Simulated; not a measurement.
Vertical ionisation energy (eV) of eight compounds of closed-shell metals: PBE beside CAM-B3LYP, computed with an electronic-structure code for isolated molecules in the bases named; differences from unrounded values. The eight are the first of their class met in an unordered collection, after screening for sound electronic states; none was chosen by its value. Functionals give these values as differences of separate SCF runs (ΔSCF), EOM-CCSD as a root; each molecule has one DFT geometry for both levels.

| molecule | basis | CAM-B3LYP |
|---|---|---|
| Al(H)(OH)2(AsH3) (AlAsH6O2), SMILES [AsH3].[OH][AlH][OH] (of its parts, which are bonded in the computed structure), neutral, multiplicity 1 | def2-SVPD | 10.05 |
| Al(F)(OH)(OSiH3) (AlFH₄O₂Si), SMILES [OH][Al]([F])[O][SiH3] | def2-SVPD | 11.38 |
| Al(CF3)(H)(OH) (CH2AlF3O), SMILES [OH][AlH][C](F)(F)F | def2-SVPD | 11.45 |
| Ga(H)2(Me)(NH3) (CH8GaN), SMILES N.[CH3][GaH2] (of its parts, which are bonded in the computed structure), neutral, multiplicity 1 | def2-SVPD | 9.39 |
| Al(vinyl)(OH)2 (C2H5AlO2), SMILES C=[CH][Al]([OH])[OH] | def2-SVPD | 10.23 |
| Ga(H)2(F)(AsH3) (AsFGaH5), SMILES [AsH3].[GaH2][F] (of its parts, which are bonded in the computed structure), neutral, multiplicity 1 | def2-SVPD | 10.73 |
| Al2(mu-NH2)2(H)4 (Al₂H₈N₂), SMILES [NH2][AlH2].[NH2][AlH2] (of the two monomers; the molecule is their bridged dimer), neutral, multiplicity 1 | def2-SVPD | 10.35 |
| Ga(OH)(SiH3)2 (GaH7OSi2), SMILES [OH][Ga]([SiH3])[SiH3] | def2-SVPD | 9.17 |

Estimate the PBE values and say how PBE differs from CAM-B3LYP over the set. (Estimate from the structure and the level; the computed values follow.)


```csv
molecule,PBE,difference
"Al(H)(OH)2(AsH3) (AlAsH6O2), SMILES [AsH3].[OH][AlH][OH] (of its parts, which are bonded in the computed structure), neutral, multiplicity 1",9.28,-0.76
"Al(F)(OH)(OSiH3) (AlFH₄O₂Si), SMILES [OH][Al]([F])[O][SiH3]",10.44,-0.93
"Al(CF3)(H)(OH) (CH2AlF3O), SMILES [OH][AlH][C](F)(F)F",10.54,-0.91
"Ga(H)2(Me)(NH3) (CH8GaN), SMILES N.[CH3][GaH2] (of its parts, which are bonded in the computed structure), neutral, multiplicity 1",9.06,-0.33
"Al(vinyl)(OH)2 (C2H5AlO2), SMILES C=[CH][Al]([OH])[OH]",9.88,-0.35
"Ga(H)2(F)(AsH3) (AsFGaH5), SMILES [AsH3].[GaH2][F] (of its parts, which are bonded in the computed structure), neutral, multiplicity 1",10.05,-0.68
"Al2(mu-NH2)2(H)4 (Al₂H₈N₂), SMILES [NH2][AlH2].[NH2][AlH2] (of the two monomers; the molecule is their bridged dimer), neutral, multiplicity 1",9.31,-1.05
"Ga(OH)(SiH3)2 (GaH7OSi2), SMILES [OH][Ga]([SiH3])[SiH3]",8.83,-0.34
```
PBE lies below CAM-B3LYP in 8 and above it in 0 of the eight; the mean signed difference is -0.67 and the largest -1.05 eV.
